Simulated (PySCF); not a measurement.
**Run times: astatine in x2c-SVPall-2c with one added diffuse shell each of s, p type**

Measured wall times of calculations with PySCF 2.14 in x2c-SVPall-2c with one added diffuse shell each of s, p type (8s12p7d2f, 93 functions), with two-component X2C-1e, run from one Python driver. Hardware: 1 thread of Neoverse-V1 on a shared host, 1.3 GiB allowed. The two-electron integrals over 93 functions were computed once and kept in memory (11 CPU seconds with the set-up); the times below exclude them.

Launch command (the driver calls PySCF for each step listed in the task file):

```bash
OMP_NUM_THREADS=1 python sorun2.py TASK.json OUT
```

| species | step | iterations | wall time (s) |
| --- | --- | --- | --- |
| At [Xe] 4f14 5d10 6s2 6p5 | GHF, spin-free | 8 | 3.9 |
| At [Xe] 4f14 5d10 6s2 6p5 | GMP2 (25 electrons), spin-free |  | 2.2 |
| At [Xe] 4f14 5d10 6s2 6p5 | GHF, screened spin-orbit | 7 | 3.5 |
| At [Xe] 4f14 5d10 6s2 6p5 | GMP2 (25 electrons), screened spin-orbit |  | 1.3 |
| At [Xe] 4f14 5d10 6s1 6p6 | GHF, spin-free | 7 | 3.4 |
| At [Xe] 4f14 5d10 6s1 6p6 | GMP2 (25 electrons), spin-free |  | 1.3 |
| At [Xe] 4f14 5d10 6s1 6p6 | GHF, screened spin-orbit | 8 | 3.8 |
| At [Xe] 4f14 5d10 6s1 6p6 | GMP2 (25 electrons), screened spin-orbit |  | 1.6 |

Peak memory of the process: 0.33 GiB. Times on a shared host vary from run to run.
